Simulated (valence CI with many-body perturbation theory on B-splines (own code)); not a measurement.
No XXXIX: electric-dipole lines

Level of theory: relativistic CI+MBPT: four valence electrons over a frozen Dirac-Fock core [Kr] 4d10 4f14, a basis of 11 s, 11 p, 9 d, 7 f, 5 g, 2 h, 1 i functions for each j, with the one-electron correlation potential Σ1, the two-electron term Σ2, the three-electron term Σ3, Breit, model QED; selected CI, second order for the rest (own B-spline code, finite nucleus).

No measured spectrum was set against this ion. As an estimate, large intervals hold to a few tenths of a per cent, small ones and those within an open d or f shell to about a per cent. The list stops below the first excitations out of the core.

Lines 1 to 5 of 5 in falling wavelength, among levels below 2205300 cm⁻¹, chosen from the strongest by gf and those to the six lowest levels. Wavelengths and rates use the calculated energies. Electric multipoles are in the length gauge, E1 and E2 with the static RPA response of the core. Weak lines are less certain than strong ones. Lines between different terms over intervals too small for the method are left out, as are lines whose strength nearly cancels.

Levels are named by their leading jj configuration (3d3/2^4 stands for four electrons in 3d with j = 3/2), which in mixed levels can hold well under half, so a name can repeat and another be missing.

```
λ vac (Å)                   Upper                   Lower   A (s⁻¹)  S (a.u.) with core polarisation  S without
    145.1  (5s 5p1/2^2 5p3/2) J=2  (5s^2 5p1/2 5p3/2) J=2  1.55e+10                         1.17e-01   1.37e-01
    140.0  (5s 5p1/2^2 5p3/2) J=2  (5s^2 5p1/2 5p3/2) J=1  1.70e+10                         1.15e-01   1.36e-01
    129.5  (5s 5p1/2^2 5p3/2) J=1  (5s^2 5p1/2 5p3/2) J=2  4.70e+10                         1.51e-01   1.77e-01
    125.5  (5s 5p1/2^2 5p3/2) J=1  (5s^2 5p1/2 5p3/2) J=1  1.28e+10                         3.73e-02   4.34e-02
    52.21  (5s 5p1/2^2 5p3/2) J=1      (5s^2 5p1/2^2) J=0  9.29e+11                         1.96e-01   2.26e-01
```

Timing: the calculation behind this took 82 s on one thread of Arm Neoverse V2. The host was shared with other jobs.
